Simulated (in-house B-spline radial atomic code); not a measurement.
Ionisation energies along the 98-electron series, configuration [Rn] 5f12, as differences of self-consistent energies. Dirac energy differences include first-order Breit, QED and recoil terms. NIST's values go from ground level to ground level; the uncertainty of those that are theory runs from under 0.1 % in few-electron ions to several per cent in heavy many-electron ones. Computed with a B-spline radial code for spherical atoms: Dirac-Hartree-Fock, average of the configuration, finite nuclei.

| ion | configuration after | ionisation energy (eV) | IE/(q+1)² (eV) | Breit and QED recoil part (eV) | tabulated value (eV) | tabulated kind | computed minus tabulated (eV) |
| --- | --- | --- | --- | --- | --- | --- | --- |
| Fm2+ | [Rn] 5f11 | 23.38 | 2.5974 | 0.13363 | 23.2 | semi-empirical | 0.18 |
| Md3+ | [Rn] 5f11 | ? | ? | ? | ? | semi-empirical | ? |
| No4+ | [Rn] 5f11 | 59.90 | 2.396 | 0.17712 | 60 | tabulated theory | -0.10 |
| Lr5+ | [Rn] 5f11 | ? | ? | ? | ? | tabulated theory | ? |
| Rf6+ | [Rn] 5f11 | 103.27 | 2.1076 | 0.20618 | 102 | tabulated theory | 1.27 |
| Db7+ | [Rn] 5f11 | 127.24 | 1.9882 | 0.21756 | 126 | tabulated theory | 1.24 |
| Sg8+ | [Rn] 5f11 | 152.64 | 1.8845 | 0.2273 | 152 | tabulated theory | 0.64 |
| Bh9+ | [Rn] 5f11 | 179.42 | 1.7942 | 0.23556 | 178 | tabulated theory | 1.42 |
| Hs10+ | [Rn] 5f11 | 207.54 | 1.7152 | 0.24247 | 206.1 | tabulated theory | 1.44 |

**Question.** Fill in the row of Md3+.

**Answer.** ionisation energy (eV): 40.70; IE/(q+1)² (eV): 2.5436; Breit and QED recoil part (eV): 0.15803; tabulated value (eV): 40; computed minus tabulated (eV): 0.70.

**Question.** Fill in the row of Lr5+.

**Answer.** ionisation energy (eV): 80.80; IE/(q+1)² (eV): 2.2444; Breit and QED recoil part (eV): 0.19286; tabulated value (eV): 80; computed minus tabulated (eV): 0.80.

Where a p, d or f electron is removed, the computed value is a mean over both j, so it misses the tabulated one by a part of the spin-orbit splitting; averaging over terms and missing correlation add to the gap, relatively most at low charge.

Run times: 18 timed runs behind this took 1.5 to 2.3 s of wall time each (median 1.8 s), on one thread (processor not recorded).
